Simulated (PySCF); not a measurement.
Ligands exchanged one at a time, B N(CH3)2-H. Isolated molecules, 0 K electronic values unless said otherwise. One relaxed conformer stands for each flexible species; it need not be the lowest. Strings in code marks are SMILES.

Computed with PBE0-D4/def2-TZVP // PBE0-D4/def2-SVP in PySCF. Delta-SCF ions had no search for a lower state. Excitations are Tamm–Dancoff values on a coarser integration grid. The basis has no diffuse functions, so Rydberg states are missing or too high.

| species | vertical ionisation energy (Delta-SCF) (eV) | S1 oscillator strength | T1 excitation (TDA) (eV) |
|---|---|---|---|
| 0 of 3 N(CH3)2 replaced by H | 7.50 | [?] | 5.47 |
| 1 of 3 N(CH3)2 replaced by H (`CN(C)BN(C)C` (C–N–B–N torsion -16°, N–B–N–C torsion -16°)) | 7.62 | [?] | 5.09 |
| 2 of 3 N(CH3)2 replaced by H (`BN(C)C` (H–B–N–C torsion 0°)) | 9.52 | 0.328 | 5.00 |
| 3 of 3 N(CH3)2 replaced by H (`B`) | 12.98 | – | – |

**Question.** Complete the blanks.

**Answer.** 
- 0 of 3 N(CH3)2 replaced by H, S1 oscillator strength: 0.006
- 1 of 3 N(CH3)2 replaced by H (`CN(C)BN(C)C` (C–N–B–N torsion -16°, N–B–N–C torsion -16°)), S1 oscillator strength: 0.006
